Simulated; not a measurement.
`C=[N][GeH]([F])[Cl]` + CH₃NH₂ → `C[NH][GeH]([F])[Cl]` + `C=N` at 500 K and 1 bar (ligand exchange at a Ge–N bond).

Isolated molecules relaxed with PBE0-D4/def2-TZVP; ΔE leaves out vibrations. CCSD(T)/CBS is the MP2 limit (def2-TZVPP, def2-QZVPP) plus CCSD(T) − MP2 in def2-TZVPP, frozen cores. This one scheme is used for every species. For Ge outer-core shells are correlated without core-valence functions, which leaves a few kJ/mol of doubt a bond. Scalar relativity is left out up to krypton. One conformer a species, not always the lowest.

```csv
species,CCSD(T)/CBS energy (Eh),H − E (kJ/mol),S (J/(mol·K))
`C=[N][GeH]([F])[Cl]`,-2730.30204,154.4,405.2
CH₃NH₂,-95.75281,191.8,270.3
`C[NH][GeH]([F])[Cl]`,-2731.53480,221.8,432.5
`C=N`,-94.52360,124.2,249.5
```

H − E and S are ideal-gas, rigid-rotor, harmonic terms from PBE0-D4/def2-TZVP, for one conformer and one mirror image of each species. 1 Eh = 2625.50 kJ/mol, R = 8.31446 J/(mol·K).

Question: By hand: ΔE, ΔH, ΔS and ΔG.

Answer: ΔE = (-2731.53480) + (-94.52360) − (-2730.30204) − (-95.75281) = -0.00355 Eh = -9.3 kJ/mol. Δ(H − E) = 221.8 + 124.2 − 154.4 − 191.8 = -0.2, so ΔH = -9.5 kJ/mol. ΔS = 432.5 + 249.5 − 405.2 − 270.3 = 6.5 J/(mol·K). ΔG = -9.5 − 500 × (6.5)/1000 = -12.8 kJ/mol.

Question: By hand: the equilibrium constant, and the temperature at which ΔG would vanish if ΔH and ΔS stayed fixed.

Answer: log₁₀ K = −ΔG/(RT ln 10) = 1.3. ΔH and −TΔS have one sign here, so there is no such temperature.

TΔS isn't small against ΔH here. A doubt of 5 kJ/mol in ΔE shifts log₁₀ K by 0.5 here. Other conformers and mirror images would add mixing entropy, several J/(mol·K) or more a flexible species. Modes under 60 cm⁻¹, often nearly free rotors, make the harmonic entropy too high. These are equilibria of isolated gas molecules and say nothing of rates. Largest T1 diagnostic: 0.012 (customary marks: 0.02 for closed shells, 0.045 for open ones).

ΔS is within the doubt of such terms, so its sign, and with it that verdict, could turn.

Wall times of runs on species here (5 to 10 atoms): PBE0-D4/def2-TZVPP single point (4 runs), 0.8 to 6 s each on 2 to 4 threads; CCSD(T)/def2-TZVPP single point (4 runs), 2.5 to 39 s each on 2 to 4 threads, plus one NVIDIA H100 GPU for one of the runs; PBE0-D4/def2-TZVP relaxation (4 runs), 4.4 to 28 s each on 2 to 4 threads, plus one NVIDIA H100 GPU for one of the runs; PBE0-D4/def2-TZVP vibrational analysis (4 runs), 11 to 96 s each on 2 to 4 threads, plus one NVIDIA H100 GPU for one of the runs. They ran on AMD EPYC 7R13 or Intel Xeon 6975P-C (where recorded). Some hosts and some GPUs were shared with other jobs. The program was a development build.
